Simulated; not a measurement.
## Molecular dynamics of CH$_{7}$BFNSn

Input:

```yaml
crystal:
  periodic: [false, false, false]
  atoms:
    - { symbol: F, position_ang: [-2.156784, 1.438994, 1.576477] }
    - { symbol: B, position_ang: [-0.863366, 1.648644, 1.872891] }
    - { symbol: "N", position_ang: [0.011645, 0.95751, 0.769122] }
    - { symbol: C, position_ang: [-0.448015, 0.203815, -0.437414] }
    - { symbol: Sn, position_ang: [0.857751, -1.4416, -1.097627] }
    - { symbol: H, position_ang: [0.191181, 0.557414, 1.904396] }
    - { symbol: H, position_ang: [0.923076, 1.431472, 0.685811] }
    - { symbol: H, position_ang: [-0.57506, 0.916583, -1.27681] }
    - { symbol: H, position_ang: [-1.452196, -0.198058, -0.200493] }
    - { symbol: H, position_ang: [1.893839, -0.879176, -2.361029] }
    - { symbol: H, position_ang: [1.806373, -1.936819, 0.259595] }
    - { symbol: H, position_ang: [-0.111543, -2.753779, -1.660919] }
basis:
  gaussian: { orbitals: def2-SVP }
hamiltonian:
  xc: pbe
md:
  timestep: 0.5
  n_steps: 200
  ensemble: nve
  temperature: 300.0
  initial_velocities: maxwell_boltzmann
  seed: 3479
```

Command:

```bash
$ dft run input.yaml --threads 2 --pin off --max-ram 3072MiB --backend cpu --events-out ev --progress --plain --runs-dir out
```

It starts at the highest image of a converged band. Of that band: Neighbouring images differ by up to 3.7 eV, so the band resolves the path poorly. A vibrational analysis at the climbing image gives 2 clearly imaginary modes (1374i, 43i cm⁻¹): a point of higher order, so a lower path passes nearby.

Output, in part (one step line in 4, the closing report, with atoms numbered from 0):

```
md step     0: t =     0.00 fs  T =   300.0 K  F+E_penalty+E_count = -11851.11270544 eV  E_kin = 0.387780 eV  conserved = -11850.72492545 eV  (30 SCF iters)
md step     4: t =     2.00 fs  T =   270.7 K  F+E_penalty+E_count = -11851.07471077 eV  E_kin = 0.349962 eV  conserved = -11850.72474864 eV  (32 SCF iters)
md step     8: t =     4.00 fs  T =   209.2 K  F+E_penalty+E_count = -11850.99496165 eV  E_kin = 0.270418 eV  conserved = -11850.72454380 eV  (32 SCF iters)
md step    12: t =     6.00 fs  T =   153.4 K  F+E_penalty+E_count = -11850.92274619 eV  E_kin = 0.198278 eV  conserved = -11850.72446862 eV  (31 SCF iters)
md step    16: t =     8.00 fs  T =   119.1 K  F+E_penalty+E_count = -11850.87839006 eV  E_kin = 0.153903 eV  conserved = -11850.72448683 eV  (32 SCF iters)
md step    20: t =    10.00 fs  T =   103.5 K  F+E_penalty+E_count = -11850.85828603 eV  E_kin = 0.133760 eV  conserved = -11850.72452572 eV  (32 SCF iters)
md step    24: t =    12.00 fs  T =   102.1 K  F+E_penalty+E_count = -11850.85640674 eV  E_kin = 0.131983 eV  conserved = -11850.72442365 eV  (32 SCF iters)
md step    28: t =    14.00 fs  T =   131.4 K  F+E_penalty+E_count = -11850.89420020 eV  E_kin = 0.169852 eV  conserved = -11850.72434849 eV  (32 SCF iters)
md step    32: t =    16.00 fs  T =   207.3 K  F+E_penalty+E_count = -11850.99216587 eV  E_kin = 0.267942 eV  conserved = -11850.72422355 eV  (32 SCF iters)
md step    36: t =    18.00 fs  T =   364.8 K  F+E_penalty+E_count = -11851.19504580 eV  E_kin = 0.471503 eV  conserved = -11850.72354278 eV  (32 SCF iters)
md step    40: t =    20.00 fs  T =   739.6 K  F+E_penalty+E_count = -11851.67867845 eV  E_kin = 0.956012 eV  conserved = -11850.72266666 eV  (32 SCF iters)
md step    44: t =    22.00 fs  T =  1492.0 K  F+E_penalty+E_count = -11852.65282373 eV  E_kin = 1.928621 eV  conserved = -11850.72420246 eV  (31 SCF iters)
md step    48: t =    24.00 fs  T =  2415.0 K  F+E_penalty+E_count = -11853.85039644 eV  E_kin = 3.121680 eV  conserved = -11850.72871613 eV  (29 SCF iters)
md step    52: t =    26.00 fs  T =  2866.7 K  F+E_penalty+E_count = -11854.43662027 eV  E_kin = 3.705479 eV  conserved = -11850.73114106 eV  (30 SCF iters)
md step    56: t =    28.00 fs  T =  2558.4 K  F+E_penalty+E_count = -11854.03521184 eV  E_kin = 3.306985 eV  conserved = -11850.72822684 eV  (31 SCF iters)
md step    60: t =    30.00 fs  T =  1934.0 K  F+E_penalty+E_count = -11853.22530116 eV  E_kin = 2.499950 eV  conserved = -11850.72535107 eV  (31 SCF iters)
md step    64: t =    32.00 fs  T =  1459.5 K  F+E_penalty+E_count = -11852.61114755 eV  E_kin = 1.886582 eV  conserved = -11850.72456604 eV  (31 SCF iters)
md step    68: t =    34.00 fs  T =  1265.7 K  F+E_penalty+E_count = -11852.36106052 eV  E_kin = 1.636107 eV  conserved = -11850.72495384 eV  (31 SCF iters)
md step    72: t =    36.00 fs  T =  1277.5 K  F+E_penalty+E_count = -11852.37688041 eV  E_kin = 1.651243 eV  conserved = -11850.72563695 eV  (30 SCF iters)
md step    76: t =    38.00 fs  T =  1365.2 K  F+E_penalty+E_count = -11852.49160241 eV  E_kin = 1.764662 eV  conserved = -11850.72694015 eV  (32 SCF iters)
md step    80: t =    40.00 fs  T =  1317.1 K  F+E_penalty+E_count = -11852.43094098 eV  E_kin = 1.702484 eV  conserved = -11850.72845665 eV  (32 SCF iters)
md step    84: t =    42.00 fs  T =  1200.0 K  F+E_penalty+E_count = -11852.27260336 eV  E_kin = 1.551136 eV  conserved = -11850.72146725 eV  (31 SCF iters)
md step    88: t =    44.00 fs  T =  1661.0 K  F+E_penalty+E_count = -11852.87732335 eV  E_kin = 2.147065 eV  conserved = -11850.73025841 eV  (31 SCF iters)
md step    92: t =    46.00 fs  T =  1769.4 K  F+E_penalty+E_count = -11853.01378106 eV  E_kin = 2.287065 eV  conserved = -11850.72671636 eV  (31 SCF iters)
md step    96: t =    48.00 fs  T =  1723.4 K  F+E_penalty+E_count = -11852.95298036 eV  E_kin = 2.227621 eV  conserved = -11850.72535974 eV  (31 SCF iters)
md step   100: t =    50.00 fs  T =  1773.2 K  F+E_penalty+E_count = -11853.01757491 eV  E_kin = 2.291977 eV  conserved = -11850.72559809 eV  (31 SCF iters)
md step   104: t =    52.00 fs  T =  1894.1 K  F+E_penalty+E_count = -11853.17406079 eV  E_kin = 2.448309 eV  conserved = -11850.72575224 eV  (31 SCF iters)
md step   108: t =    54.00 fs  T =  2060.5 K  F+E_penalty+E_count = -11853.38965931 eV  E_kin = 2.663395 eV  conserved = -11850.72626399 eV  (30 SCF iters)
md step   112: t =    56.00 fs  T =  2165.3 K  F+E_penalty+E_count = -11853.52765200 eV  E_kin = 2.798931 eV  conserved = -11850.72872150 eV  (31 SCF iters)
md step   116: t =    58.00 fs  T =  1857.6 K  F+E_penalty+E_count = -11853.12886222 eV  E_kin = 2.401117 eV  conserved = -11850.72774554 eV  (30 SCF iters)
md step   120: t =    60.00 fs  T =  1291.5 K  F+E_penalty+E_count = -11852.39372843 eV  E_kin = 1.669335 eV  conserved = -11850.72439382 eV  (31 SCF iters)
md step   124: t =    62.00 fs  T =   936.4 K  F+E_penalty+E_count = -11851.93498122 eV  E_kin = 1.210394 eV  conserved = -11850.72458715 eV  (33 SCF iters)
md step   128: t =    64.00 fs  T =   865.4 K  F+E_penalty+E_count = -11851.84225593 eV  E_kin = 1.118559 eV  conserved = -11850.72369650 eV  (33 SCF iters)
md step   132: t =    66.00 fs  T =  1194.9 K  F+E_penalty+E_count = -11852.26927596 eV  E_kin = 1.544588 eV  conserved = -11850.72468792 eV  (32 SCF iters)
md step   136: t =    68.00 fs  T =  1761.6 K  F+E_penalty+E_count = -11853.00386693 eV  E_kin = 2.277010 eV  conserved = -11850.72685684 eV  (31 SCF iters)
md step   140: t =    70.00 fs  T =  2193.9 K  F+E_penalty+E_count = -11853.56491214 eV  E_kin = 2.835780 eV  conserved = -11850.72913253 eV  (30 SCF iters)
md step   144: t =    72.00 fs  T =  2212.4 K  F+E_penalty+E_count = -11853.58721823 eV  E_kin = 2.859714 eV  conserved = -11850.72750375 eV  (30 SCF iters)
md step   148: t =    74.00 fs  T =  2191.3 K  F+E_penalty+E_count = -11853.55809137 eV  E_kin = 2.832530 eV  conserved = -11850.72556164 eV  (30 SCF iters)
md step   152: t =    76.00 fs  T =  2402.9 K  F+E_penalty+E_count = -11853.83531616 eV  E_kin = 3.106030 eV  conserved = -11850.72928628 eV  (31 SCF iters)
md step   156: t =    78.00 fs  T =  2278.3 K  F+E_penalty+E_count = -11853.67371420 eV  E_kin = 2.944971 eV  conserved = -11850.72874285 eV  (31 SCF iters)
md step   160: t =    80.00 fs  T =  1753.1 K  F+E_penalty+E_count = -11852.99213421 eV  E_kin = 2.266050 eV  conserved = -11850.72608470 eV  (31 SCF iters)
md step   164: t =    82.00 fs  T =  1206.7 K  F+E_penalty+E_count = -11852.28461431 eV  E_kin = 1.559780 eV  conserved = -11850.72483443 eV  (31 SCF iters)
md step   168: t =    84.00 fs  T =   849.2 K  F+E_penalty+E_count = -11851.82272341 eV  E_kin = 1.097662 eV  conserved = -11850.72506138 eV  (32 SCF iters)
md step   172: t =    86.00 fs  T =   746.0 K  F+E_penalty+E_count = -11851.68725734 eV  E_kin = 0.964260 eV  conserved = -11850.72299764 eV  (33 SCF iters)
md step   176: t =    88.00 fs  T =  1149.7 K  F+E_penalty+E_count = -11852.21248203 eV  E_kin = 1.486116 eV  conserved = -11850.72636570 eV  (32 SCF iters)
md step   180: t =    90.00 fs  T =  1574.1 K  F+E_penalty+E_count = -11852.76311742 eV  E_kin = 2.034706 eV  conserved = -11850.72841113 eV  (31 SCF iters)
md step   184: t =    92.00 fs  T =  1643.1 K  F+E_penalty+E_count = -11852.85046012 eV  E_kin = 2.123834 eV  conserved = -11850.72662635 eV  (32 SCF iters)
md step   188: t =    94.00 fs  T =  1669.1 K  F+E_penalty+E_count = -11852.88202953 eV  E_kin = 2.157455 eV  conserved = -11850.72457489 eV  (31 SCF iters)
md step   192: t =    96.00 fs  T =  2025.1 K  F+E_penalty+E_count = -11853.34254888 eV  E_kin = 2.617624 eV  conserved = -11850.72492507 eV  (31 SCF iters)
md step   196: t =    98.00 fs  T =  2643.9 K  F+E_penalty+E_count = -11854.14556421 eV  E_kin = 3.417458 eV  conserved = -11850.72810659 eV  (31 SCF iters)
md step   200: t =   100.00 fs  T =  2968.4 K  F+E_penalty+E_count = -11854.56743837 eV  E_kin = 3.836907 eV  conserved = -11850.73053136 eV  (31 SCF iters)
Total energy: -11854.56748605 eV, -435.6473197980 hartree
Atom 0 at    -2.054842     1.210968     1.699283 Å, force    -0.126294    -0.140496    -0.714511 eV/Å
Atom 1 at    -0.756795     1.538102     1.636553 Å, force     1.711571    -0.998078     0.896472 eV/Å
Atom 2 at     0.112711     1.005240     0.551969 Å, force    -1.008220     1.675765     0.468261 eV/Å
Atom 3 at    -0.437552     0.308764    -0.559702 Å, force    -1.076148    -1.129848    -0.856310 eV/Å
Atom 4 at     0.822199    -1.424688    -1.061123 Å, force     0.428147    -0.296855     0.222395 eV/Å
Atom 5 at    -0.359596     1.943865     2.784876 Å, force     0.172116     0.207570    -1.449816 eV/Å
Atom 6 at     0.899155     1.479497     0.085683 Å, force     0.381850     0.416383     1.565434 eV/Å
Atom 7 at    -0.576463     0.907030    -1.476609 Å, force     0.106420     0.319403    -0.196391 eV/Å
Atom 8 at    -1.437108    -0.083483    -0.335171 Å, force    -0.339809    -0.205434     0.158521 eV/Å
Atom 9 at     2.462334    -0.800095    -0.996246 Å, force    -0.183186    -0.079879    -0.074510 eV/Å
Atom 10 at     0.679791    -2.522380     0.304739 Å, force    -0.004219     0.082063    -0.356882 eV/Å
Atom 11 at     0.601073    -2.209069    -2.621113 Å, force    -0.062228     0.149404     0.337337 eV/Å
Dipole moment:     0.082008     0.150355    -0.374204 e Å
```

The run went to its last step. The conserved energy stayed within 0.52 meV per atom of its start (net change -0.47 meV per atom), so the integration is sound. The kinetic energy rose, since the run started high on the potential surface and went downhill. A run of 0.1 ps of so small a system gives no equilibrium averages. The orbitals stay closed-shell, which can raise the energy where a bond breaks towards radicals; this wasn't checked here.

Between its relaxed ends the band would form N3–H6 and break B2–N3, B2–H6. These pairs go: N3–H6 1.22 → 2.47 Å, B2–N3 1.57 → 1.49 Å, B2–H6 1.52 → 1.28 Å. In the last frame they stand as before the step (other bonds may differ from the relaxed reactants and products). These pairs come and go: their bonding changes 10 times, last at 96 of 100 fs, so the outcome isn't settled. It ends as one piece, CH7BFNSn. Pairs count as bonded within 1.25 times the sum of covalent radii (0.12 Å more for H–H).

Last frame:

```xyz
12
Properties=species:S:1:pos:R:3
F -2.055 1.211 1.699
B -0.757 1.538 1.637
N 0.113 1.005 0.552
C -0.438 0.309 -0.560
Sn 0.822 -1.425 -1.061
H -0.360 1.944 2.785
H 0.899 1.480 0.086
H -0.577 0.907 -1.477
H -1.437 -0.084 -0.335
H 2.462 -0.800 -0.996
H 0.680 -2.522 0.305
H 0.601 -2.209 -2.621
```

Time of the run: 7.8 min on 2 threads of Intel(R) Xeon(R) Platinum 8175M CPU @ 2.50GHz (Skylake/Cascade Lake), with other jobs on the host, peak memory 0.17 GiB.
